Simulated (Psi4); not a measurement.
Someone meant to run HF/STO-3G (Psi4) on C4H9, charge -1, singlet, at a GFN2-xTB geometry (a gas-phase anion, which may not be bound at this level).

Psi4 was given this input:
```
memory 20 MB

molecule mol {
-1 1
  C     0.706625    1.789509   -0.028220
  C     0.786026    0.265653   -0.085826
  C    -0.641726   -0.277369   -0.008265
  C    -0.668825   -1.805094   -0.006838
  H     1.710783    2.230725    0.024125
  H    -1.691251   -2.202591   -0.006651
  H     0.125753    2.232344    0.830332
  H     0.229219    2.184623   -0.937640
  H    -0.154785   -2.187592    0.875554
  H    -0.148255   -2.183755   -0.885516
  H     1.289105   -0.050233    0.880233
  H    -1.206800    0.074736   -0.888826
  H    -1.246369    0.065548    0.883281
}

set basis sto-3g
set reference rhf

energy('scf')
print_variables()
```

Output, abridged:

```
Traceback (most recent call last):
  File "psi4", line 357, in <module>
  File "site-packages/psi4/driver/inputparser.py", line 702, in process_input
  File "__init__.py", line 208, in sub
  File "site-packages/psi4/driver/inputparser.py", line 258, in process_memory_command
  File "site-packages/psi4/driver/p4util/util.py", line 215, in set_memory
psi4.driver.p4util.exceptions.ValidationError: set_memory(): Requested 19.1 MiB (20.0 MB); minimum 250 MiB (263 MB). Please, sir, I want some more.
```

Find the mistake and give the fix.

The memory is far too small. The program stops before any SCF cycle: `psi4.driver.p4util.exceptions.ValidationError: set_memory(): Requested 19.1 MiB (20.0 MB); minimum 250 MiB (263 MB). Please, sir, I want some more.`. Mend: memory 2 GB.
```diff
-memory 20 MB
+memory 2 GB
```
The mended run converges to -154.59965 Eh.
